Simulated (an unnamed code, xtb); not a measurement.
## Two isomers of C7H7Cl

Structure X is `C=C1C(C)=C/C1=C/Cl`, a singlet and structure Y is `Cl[C@@H]1CC12C=CC=C2`, a singlet. Both are isolated molecules in the gas phase, relaxed with PBE0-D3(BJ)/def2-SVP.

X (Å):

```json
{"atom": "C", "x (Å)": "-1.9602", "y (Å)": "0.7091", "z (Å)": "-0.3970"}
{"atom": "C", "x (Å)": "-1.0076", "y (Å)": "-0.1425", "z (Å)": "-0.0150"}
{"atom": "C", "x (Å)": "0.0783", "y (Å)": "-0.1545", "z (Å)": "1.0003"}
{"atom": "C", "x (Å)": "0.5042", "y (Å)": "0.8426", "z (Å)": "2.0036"}
{"atom": "C", "x (Å)": "0.4841", "y (Å)": "-1.4040", "z (Å)": "0.6277"}
{"atom": "C", "x (Å)": "-0.5531", "y (Å)": "-1.5137", "z (Å)": "-0.4156"}
{"atom": "C", "x (Å)": "-0.9075", "y (Å)": "-2.4393", "z (Å)": "-1.3097"}
{"atom": "Cl", "x (Å)": "-2.2170", "y (Å)": "-2.2277", "z (Å)": "-2.4161"}
{"atom": "H", "x (Å)": "-2.6503", "y (Å)": "0.4519", "z (Å)": "-1.2022"}
{"atom": "H", "x (Å)": "-2.0682", "y (Å)": "1.6821", "z (Å)": "0.0895"}
{"atom": "H", "x (Å)": "0.7810", "y (Å)": "1.7912", "z (Å)": "1.5144"}
{"atom": "H", "x (Å)": "-0.3224", "y (Å)": "1.0738", "z (Å)": "2.6958"}
{"atom": "H", "x (Å)": "1.3627", "y (Å)": "0.4886", "z (Å)": "2.5906"}
{"atom": "H", "x (Å)": "1.2755", "y (Å)": "-2.0745", "z (Å)": "0.9674"}
{"atom": "H", "x (Å)": "-0.3937", "y (Å)": "-3.3976", "z (Å)": "-1.4055"}
```

Y (Å):

```yaml
atoms:
  - { symbol: C, position_ang: [-0.8798, 1.2837, 0.4540] }
  - { symbol: C, position_ang: [-1.5088, 0.6488, -0.7176] }
  - { symbol: C, position_ang: [-0.6186, -0.1920, 0.1972] }
  - { symbol: C, position_ang: [0.7145, -0.6679, -0.2307] }
  - { symbol: C, position_ang: [0.9158, -1.8925, 0.3075] }
  - { symbol: C, position_ang: [-0.2522, -2.2624, 1.1060] }
  - { symbol: C, position_ang: [-1.1642, -1.2651, 1.0534] }
  - { symbol: Cl, position_ang: [-1.8625, 1.7792, 1.8207] }
  - { symbol: H, position_ang: [-0.0352, 1.9601, 0.3063] }
  - { symbol: H, position_ang: [-2.5800, 0.4423, -0.6649] }
  - { symbol: H, position_ang: [-1.1250, 0.8892, -1.7121] }
  - { symbol: H, position_ang: [1.3897, -0.1065, -0.8774] }
  - { symbol: H, position_ang: [1.8036, -2.5129, 0.1763] }
  - { symbol: H, position_ang: [-0.3579, -3.1974, 1.6581] }
  - { symbol: H, position_ang: [-2.1309, -1.2162, 1.5527] }
```

Energies in hartree; the thermal terms are from GFN2-xTB frequencies at re-optimised GFN2-xTB minima (ideal gas, soft modes damped towards free rotors, one conformer each, 298.15 K, 1 atm) and include the zero-point energy:

```
                              X           Y
E, CCSD(T)/def2-SVP  −729.374602  −729.401281
    E, MP2/def2-SVP  −729.263717  −729.297476
  E, MP2/def2-TZVPP  −729.965747  −729.996601
  zero-point energy     0.112088     0.114990
       H(298 K) − E     0.121637     0.122937
       G(298 K) − E     0.078244     0.083215
```

Problem. Correct the CCSD(T) difference for the basis set by the MP2 change, then work out ΔE, ΔE₀, ΔH and ΔG for X → Y in kcal/mol (1 Eh = 627.51 kcal/mol) and the equilibrium ratio [Y]/[X].

Solution. 1. Differences Y − X: CCSD(T) −0.026679, MP2 in the small set −0.033759, MP2 in the large set −0.030854 Eh.
2. ΔE = −0.026679 + (−0.030854 − (−0.033759)) = −0.023774 Eh = −14.92 kcal/mol.
3. ΔE₀ = ΔE + ΔZPE = −0.023774 + (+0.002902) Eh = −13.10 kcal/mol.
4. ΔH = ΔE + (+0.001300) Eh = −14.10 kcal/mol.
5. ΔG = ΔE + (+0.004971) Eh = −11.80 kcal/mol, so ΔS = (ΔH − ΔG)/T = −32.3 J/(mol K).
6. kT = 0.9442 mEh, so K = [Y]/[X] = exp(−ΔG/kT) = exp(+19.91) ≈ 4.5 × 10^8.

Structure Y is favoured at this temperature. An error of 1 kcal/mol in ΔG would change K by a factor of 5.4. Mirror images and further conformers aren't counted.

As drawn, Y has 2 C–C in place of 1 C=C. Structure X has a 4-membered ring, Y a 3-membered ring and a 5-membered ring.

Other levels gave ΔE = −22.8 (GFN2-xTB); −28.6 (HF/STO-3G, GFN2-xTB geometries); −16.4 (r2SCAN-D4/def2-SVP, GFN2-xTB geometries); −18.0 (PBE0-D3(BJ)/def2-SVP); −13.9 (HF/def2-SVP); −21.2 (MP2/def2-SVP); −16.7 (CCSD(T)/def2-SVP) kcal/mol. The correlated steps freeze 12 core orbitals. Programs: unnamed code, xtb 6.7.1.

Wall-clock times with 15 atoms in the input: unnamed code (10 runs), 0.22 to 38 s each. They ran on 4 threads of Arm Neoverse V1. The hosts were shared, so the times are rough. The unnamed code was a development build.
